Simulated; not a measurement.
`[SiH3][O][GeH2][SiH3]` + `CCB(O)S` → `CCB(S)O[SiH3]` + `[SiH3][O][GeH3]`  (cleavage of the Si–Ge bond)

Calculated with an electronic-structure code (gas phase, PBE0-D4/def2-TZVP geometries, no zero-point term in ΔE). CCSD(T)/CBS adds triple-zeta CCSD(T) − MP2 to the extrapolated MP2 energy (def2 sets, frozen cores). Functionals use def2-TZVPP. B3LYP here is the variant with VWN-RPA as its local correlation; programs differ in this. For Ge outer-core shells are correlated without core-valence functions, which leaves a few kJ/mol of doubt a bond. Scalar relativity is left out up to krypton. One conformer a species, not always the lowest.

```
             level  ΔE (kcal/mol)  difference from CCSD(T)/CBS
         r2SCAN-D4          -15.7                          1.3
           ωB97X-V          -16.7                          0.3
           ωB97M-V          -17.1                         -0.1
            B2PLYP          -17.6                         -0.6
               PBE          -11.2                          5.8
              PBE0          -13.1                          3.9
             B3LYP          -16.4                          0.6
     HF/def2-TZVPP          -22.4                         -5.4
SCS-MP2/def2-TZVPP          -19.5                         -2.5
   CCSD/def2-TZVPP          -17.7                         -0.7
CCSD(T)/def2-TZVPP          -17.1                         -0.1
     HF/def2-QZVPP          -23.1                         -6.1
    MP2/def2-QZVPP          -18.7                         -1.7
SCS-MP2/def2-QZVPP          -19.7                         -2.7
     MP2/CBS(def2)          -18.4                         -1.4
    CCSD/CBS(def2)          -17.6                         -0.6
       CCSD(T)/CBS          -17.0                            0
```

Largest T1 diagnostic among the species: 0.012.

The D4 term adds −0.8 kcal/mol with B3LYP and −0.4 kcal/mol with PBE0; it sums over pairs of atoms, weighted by their polarisabilities, and B3LYP, whose exchange is more repulsive, gets the larger term. From PBE to PBE0 (25 % exact exchange), in def2-TZVPP and without D4, ΔE moves by −1.9 kcal/mol. In def2-TZVPP, CCSD(T) changes the Hartree–Fock value by +5.3 kcal/mol (the triples alone add +0.6 kcal/mol) and MP2 changes it by +3.9 kcal/mol.

CCSD(T)/CBS has its own doubt, a few kJ/mol and more with outer-core shells, so smaller differences from it don't rank the levels.

Wall-clock times of runs on species here (9 to 15 atoms): PBE0-D4/def2-TZVPP single point (4 runs), 1.8 to 3.4 s each on 2 to 4 threads, plus one NVIDIA H100 GPU for one of the runs; B97M-V/def2-TZVPP single point (2 runs), 4.5 to 11 s each on 2 to 4 threads; MP2/def2-QZVPP single point (4 runs), 4 to 26 s each on 2 to 4 threads, plus one NVIDIA H100 GPU for one of the runs; PBE0-D4/def2-TZVP vibrational analysis (2 runs), 61 s to 3 min each on 2 to 4 threads. They ran on various AMD EPYC and Arm Neoverse processors (where recorded). Some hosts and some GPUs were shared, and the program was a development build.
